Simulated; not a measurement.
## A barrier at the coupled-cluster level

Start structure (Si₂H₆Cl₃OF, closed shell), relaxed at PBE0-D4/def2-TZVP:

Si1  (-1.123, 0.721, -0.533)
Si2  (-1.563, -1.517, 0.004)
Cl3  (0.354, 0.927, -1.963)
Cl4  (-0.555, 1.862, 1.078)
Cl5  (-2.788, 1.616, -1.319)
H6  (1.834, -0.372, 0.678)
F7  (1.188, -1.070, 0.790)
H8  (2.587, 1.569, 1.042)
O9  (2.751, 0.885, 0.386)
H10  (-2.978, -1.741, -0.399)
H11  (-1.425, -1.712, 1.464)
H12  (-0.676, -2.400, -0.786)
H13  (2.394, 1.232, -0.441)
(Å)

The step: Si₂H₃Cl₃ ([SiH3][Si]([Cl])([Cl])[Cl]) + H₂O + HF → SiCl₃F ([F][Si]([Cl])([Cl])[Cl]) + SiH₄ + H₂O; bonds formed: Si1–F7, Si2–H8, H6–O9; bonds broken: Si1–Si2, H6–F7, H8–O9. Basis: def2-TZVPP and def2-QZVPP; cores frozen in the correlated methods. Extrapolation: Hartree–Fock as exp(−7.88 √X), correlation as X^−2.97. Energies below are by CCSD(T) at an estimated basis limit (MP2 extrapolated from triple and quadruple zeta, plus CCSD(T) − MP2 in triple zeta).

Q: What are the electronic barrier and the energy of the step, from the start structure to the end structure? (An estimate is asked for; the value comes from the calculation.)

A: The calculation gives: Barrier 43.24 kcal/mol; step energy -22.25 kcal/mol (downhill); reverse barrier, their difference, 65.49 kcal/mol. Barrier and step energy count from the start structure, the reverse barrier from the end structure.

The saddle point: One imaginary mode of 699i cm⁻¹.
```tsv
pair	start (Å)	saddle (Å)	end (Å)
Si1–F7	3.21	1.67	1.58
Si2–H8	5.27	1.92	1.49
H6–O9	1.58	0.97	0.96
Si1–Si2	2.34	2.52	4.58
H6–F7	0.96	2.35	2.72
H8–O9	0.96	1.19	3.25
```

Zero-point energy (harmonic, PBE0-D4): ZPE is 42.54 kcal/mol at the start and 40.68 kcal/mol at the saddle, so the barrier goes from 43.24 to 41.38 kcal/mol.

No T1 diagnostic of these runs exceeds 0.012.

Labels in which every atom is bracketed show which atoms are joined, not bond orders.

For scale, one of the runs: CCSD(T)/def2-TZVPP, 356 basis functions, launched by `dft run in.yaml --threads 4 --pin off --events-out ev --progress --plain --max-ram 46080MiB --backend cuda --devices 0, --max-vram 37GiB`. The run took 12 s on 4 CPU threads of an AMD EPYC 7R13 and a share of one NVIDIA H100 (shared host), with 0.86 GiB of host memory at its peak.
